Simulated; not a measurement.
Reactions of `CBNC[SiH3]`.

Isolated molecules relaxed with PBE0-D4/def2-TZVP; ΔE leaves out vibrations. CCSD(T)/CBS is the MP2 limit (def2-TZVPP, def2-QZVPP) plus CCSD(T) − MP2 in def2-TZVPP, frozen cores. This one scheme is used for every species. Functionals use def2-TZVPP. Triplets are unrestricted, without spin–orbit coupling. Each species was taken in one conformer, which may not be the lowest.

```tsv
reaction	CCSD/CBS(def2) (kJ/mol)	ωB97X-V (kJ/mol)	PBE-D4 (kJ/mol)	CCSD(T)/CBS(def2) (kJ/mol)
`CBNC[SiH3]` → `BN([SiH3])CC`	-15	-12	0	-15
`CBNC[SiH3]` + H–F → `CBNCF` + SiH₄	42	27	37	45
`CBNC[SiH3]` + `OCF` → `CBC(O)F` + `NC[SiH3]`	163	160	163	164
`CBNC[SiH3]` + `F[SiH](F)S` → `F[SiH](F)S[SiH3]` + `CBNC`	-78	-77	-76	-78
`CBNC[SiH3]` + H–F → `FC[SiH3]` + `CBN`	31	20	26	34
`CBNC[SiH3]` → `BCN[SiH2]C`	90	92	103	93
`CBNC[SiH3]` + `C=CCN` → `C=CCN[SiH3]` + `CBNC`	-68	-67	-60	-67
`CBNC[SiH3]` + `O[SiH2]S` → `O[SiH2]SC[SiH3]` + `CBN`	-21	-19	-21	-23
`CBNC[SiH3]` → `CBN[SiH3]` + `[CH2]` (triplet)	338	365	370	351
```

Largest T1 diagnostic: 0.012, for `CBC(O)F`.

Wall-clock times of runs on species here: PBE0-D4/def2-TZVP vibrational analysis (14 runs), 1.2 s to 7.2 min each. They ran on 2 to 4 threads of various AMD EPYC and Arm Neoverse processors (where recorded). Some shared hosts; development build.
